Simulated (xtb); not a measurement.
HMoO₃, doublet, at a GFN2-xTB geometry (such geometries of metal compounds can be far from the true shape) (the multiplicity is a formal guess). Base run: xtb with GFN1-xTB.

Geometry (Å):
```xyz
5

Mo     0.0208    -0.0242     0.0192
O      1.5407    -0.4244    -0.4383
O     -0.5212    -0.7600     1.3772
O     -0.9436     1.0963    -0.8690
H     -1.4827     1.7226    -1.3655
```
Charge 0, spin multiplicity 2.
All else is at xtb's defaults.
Base energy -16.79005 Eh.

Each row names what was changed in the base input (with any setting that the change needs).

```tsv
change	ΔE vs base (kcal/mol)	SCF cycles	dipole (D)
base	0.000	9	7.88
charge = 1; multiplicity = 1	316.8	10	-
charge = -1; multiplicity = 1	-152.0	10	-
charge = 0; multiplicity = 6	299.1	13	4.52
charge = 2; multiplicity = 2	862.5	17	-
charge = 1; multiplicity = 3	386.5	15	-
charge = 0; multiplicity = 4	133.0	13	5.35
```

All states are at the same geometry, so the differences are vertical. In GFN-xTB differences between charges lack an empirical shift and aren't ionisation energies, and spin states lack spin polarisation.
